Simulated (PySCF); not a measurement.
Bonds: Ru1-C2, Ru1-C3, Ru1-C4, Ru1-C5, Ru1-C6, Ru1-C12, Ru1-C14, Ru1-I16, C2-C3, C2-C6, C3-C4, C4-C5, C5-C6, C12-O13, C14-O15. C2 carries H7; C3 carries H8; C4 carries H9; C5 carries H10; C6 carries H11.

Geometry: PBE0-D3(BJ)/def2-SVP; GIAO shifts from PySCF 2.14, gas phase, scalar relativity only through the core potential, averaged over equivalent atoms.

At PBE0/pcSseg-1 (def2-TZVP on I, def2-TZVP on Ru) (268 basis functions, 4.9 min wall time on 1 thread of an Intel Xeon, shared host):
```tsv
atoms	δ (ppm)
C12/C14	223.3
C2/C3/C4/C5/C6	91.2
H7/H8/H9/H10/H11	5.07
O13/O15	418.2
```

Scale: 13C (σ = 184.41 ppm) and 1H (σ = 31.27 ppm) against TMS; 17O (σ = 334.56 ppm) against H2O (reference shieldings calculated alike).

Question: Estimate the result of repeating the calculation with B3LYP/pcSseg-1 (def2-TZVP on I, def2-TZVP on Ru).

Answer: 
| atoms | δ at B3LYP/pcSseg-1 (def2-TZVP on I, def2-TZVP on Ru) | change |
| --- | --- | --- |
| C12/C14 | 223.3 | +0.0 |
| C2/C3/C4/C5/C6 | 92.1 | +0.9 |
| H7/H8/H9/H10/H11 | 5.00 | -0.07 |
| O13/O15 | 419.5 | +1.3 |

Shifts are taken against calculated references (same method and geometry level): 13C (σref 179.24), 1H (σref 31.38) against TMS; 17O (σref 334.04) against H2O.

The largest change is at O13/O15 (oxygen bonded to C). Cost: 268 basis functions, 3.9 min wall time (3.5 min CPU) on 1 thread of an Intel Xeon, shared host.

I, Ru is described by an effective core potential, so it has no shielding of its own here; spin–orbit effects on the atoms bonded to it, which can be large, are absent, and the values of these neighbours are rough. The averaged C atoms aren't alike in the static structure (σ from 70 to 101 ppm); the average presumes fast exchange among these sites. Unscaled 17O shifts of doubly bonded oxygen tend to come out too high, by tens of ppm or more. Experimental scales use liquid or dissolved standards, which lie at an offset from isolated H2O (liquid H2O: subtract about 36 ppm).
